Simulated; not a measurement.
Consider the formal exchange of groups at the In–C bond: `[CH3][In]([CH3])[F]` + `C=CO[Si](O)(O)O` → `[CH3][In]([F])[O][Si](O)(O)O` + `C=CC`.

Program: an electronic-structure code. Geometries: PBE0-D4/def2-TZVP. ΔE: electronic, gas phase. CCSD(T)/CBS adds triple-zeta CCSD(T) − MP2 to the extrapolated MP2 energy (def2 sets, frozen cores). DFT in def2-TZVPP. B3LYP here is the variant with VWN-RPA as its local correlation; programs differ in this. Elements past krypton have def2 core potentials. For In outer-core shells are correlated without core-valence functions, which leaves a few kJ/mol of doubt a bond. One conformer a species, not always the lowest. Close contacts that the SMILES don't draw, and that count in the energies: O···In 2.38 Å in `[CH3][In]([F])[O][Si](O)(O)O`.

(1) Is it downhill or uphill in electronic energy at CCSD(T)/CBS, and by how much? (An estimate is asked.)

(2) What do these levels give: PBE, B3LYP, HF/def2-QZVPP, MP2/def2-QZVPP, MP2/CBS(def2), CCSD/CBS(def2)? (Estimate.)

Largest T1 diagnostic among the species: 0.014.

## Answers

(1) Computed: Downhill: ΔE = -135.5 kJ/mol.

(2) The program gave: PBE -108.5, B3LYP -108.2, HF/def2-QZVPP -119.1, MP2/def2-QZVPP -134.9, MP2/CBS(def2) -138.4, CCSD/CBS(def2) -133.7 kJ/mol.

In def2-TZVPP, CCSD(T) changes the Hartree–Fock value by −8.4 kJ/mol (the triples alone add −1.9 kJ/mol) and MP2 changes it by −11.2 kJ/mol. From PBE to PBE0 (25 % exact exchange), in def2-TZVPP and without D4, ΔE moves by −4.8 kJ/mol.

Wall-clock times of runs on species here (9 to 14 atoms): PBE0-D4/def2-TZVPP single point (4 runs), 1.2 to 10 s each on 2 to 4 threads, plus one NVIDIA H100 GPU for 2 of the runs; PBE0-D4/def2-TZVP vibrational analysis (3 runs), 38 s to 2.3 min each on 2 to 4 threads, plus one NVIDIA H100 GPU for one of the runs. They ran on AMD EPYC 7R13 or Arm Neoverse V2 (where recorded). Some hosts and some GPUs were shared with other jobs. The program was a development build.
